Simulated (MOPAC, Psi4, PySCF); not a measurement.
Interaction energy of Cl6Si2 ··· C2H4 (SMILES Cl[Si](Cl)(Cl)[Si](Cl)(Cl)Cl and C=C). Monomers: optimised at B3LYP-D3(BJ) (def2-TZVP), held rigid. Orientation: lowest of the rigid-body minima from ten starts at GFN2-xTB. Only R, the distance of the centres of mass, is varied, so the lowest point isn't the relaxed dimer.

Methods: PM6, restricted, heats of formation (MOPAC); RHF/STO-3G = restricted Hartree-Fock/STO-3G, no counterpoise correction (PySCF); PM3, restricted, heats of formation (MOPAC); wB97M-V/def2-TZVP, counterpoise-corrected (Psi4).

Interaction energies in kJ/mol; the last columns give the difference from wB97M-V:

```json
[
 {"R / Å": "4.04", "PM6": "-4.39", "RHF/STO-3G": "17.41", "PM3": "8.50", "wB97M-V/def2-TZVP": "4.49", "PM6 − wB97M-V/def2-TZVP": "-8.88", "RHF/STO-3G − wB97M-V/def2-TZVP": "12.91", "PM3 − wB97M-V/def2-TZVP": "4.01"},
 {"R / Å": "4.18", "PM6": "-3.58", "RHF/STO-3G": "9.87", "PM3": "7.26", "wB97M-V/def2-TZVP": "-1.47", "PM6 − wB97M-V/def2-TZVP": "-2.11", "RHF/STO-3G − wB97M-V/def2-TZVP": "11.35", "PM3 − wB97M-V/def2-TZVP": "8.74"},
 {"R / Å": "4.42", "PM6": "-2.15", "RHF/STO-3G": "3.16", "PM3": "5.63", "wB97M-V/def2-TZVP": "-6.26", "PM6 − wB97M-V/def2-TZVP": "4.11", "RHF/STO-3G − wB97M-V/def2-TZVP": "9.42", "PM3 − wB97M-V/def2-TZVP": "11.89"},
 {"R / Å": "4.61", "PM6": "-1.47", "RHF/STO-3G": "0.88", "PM3": "4.40", "wB97M-V/def2-TZVP": "-7.31", "PM6 − wB97M-V/def2-TZVP": "5.83", "RHF/STO-3G − wB97M-V/def2-TZVP": "8.19", "PM3 − wB97M-V/def2-TZVP": "11.70"},
 {"R / Å": "4.80", "PM6": "-0.97", "RHF/STO-3G": "-0.09", "PM3": "3.28", "wB97M-V/def2-TZVP": "-7.17", "PM6 − wB97M-V/def2-TZVP": "6.19", "RHF/STO-3G − wB97M-V/def2-TZVP": "7.07", "PM3 − wB97M-V/def2-TZVP": "10.44"},
 {"R / Å": "5.08", "PM6": "-0.33", "RHF/STO-3G": "-0.50", "PM3": "2.00", "wB97M-V/def2-TZVP": "-6.10", "PM6 − wB97M-V/def2-TZVP": "5.77", "RHF/STO-3G − wB97M-V/def2-TZVP": "5.60", "PM3 − wB97M-V/def2-TZVP": "8.10"},
 {"R / Å": "5.44", "PM6": "0.23", "RHF/STO-3G": "-0.46", "PM3": "1.05", "wB97M-V/def2-TZVP": "-4.46", "PM6 − wB97M-V/def2-TZVP": "4.69", "RHF/STO-3G − wB97M-V/def2-TZVP": "4.00", "PM3 − wB97M-V/def2-TZVP": "5.51"},
 {"R / Å": "5.89", "PM6": "0.46", "RHF/STO-3G": "-0.30", "PM3": "0.55", "wB97M-V/def2-TZVP": "-2.85", "PM6 − wB97M-V/def2-TZVP": "3.31", "RHF/STO-3G − wB97M-V/def2-TZVP": "2.55", "PM3 − wB97M-V/def2-TZVP": "3.40"},
 {"R / Å": "6.62", "PM6": "0.40", "RHF/STO-3G": "-0.14", "PM3": "0.32", "wB97M-V/def2-TZVP": "-1.34", "PM6 − wB97M-V/def2-TZVP": "1.74", "RHF/STO-3G − wB97M-V/def2-TZVP": "1.20", "PM3 − wB97M-V/def2-TZVP": "1.66"},
 {"R / Å": "7.66", "PM6": "0.25", "RHF/STO-3G": "-0.05", "PM3": "0.23", "wB97M-V/def2-TZVP": "-0.48", "PM6 − wB97M-V/def2-TZVP": "0.73", "RHF/STO-3G − wB97M-V/def2-TZVP": "0.43", "PM3 − wB97M-V/def2-TZVP": "0.71"},
 {"R / Å": "8.93", "PM6": "0.14", "RHF/STO-3G": "-0.02", "PM3": "0.16", "wB97M-V/def2-TZVP": "-0.18", "PM6 − wB97M-V/def2-TZVP": "0.31", "RHF/STO-3G − wB97M-V/def2-TZVP": "0.16", "PM3 − wB97M-V/def2-TZVP": "0.34"}
]
```

PM6 is furthest from wB97M-V/def2-TZVP at 4.04 (-8.88 kJ/mol, below); its mean absolute difference over the points is 3.97 kJ/mol.

RHF/STO-3G is furthest from wB97M-V/def2-TZVP at 4.04 (12.91 kJ/mol, above); its mean absolute difference over the points is 5.72 kJ/mol.

PM3 is furthest from wB97M-V/def2-TZVP at 4.42 (11.89 kJ/mol, above); its mean absolute difference over the points is 6.05 kJ/mol.
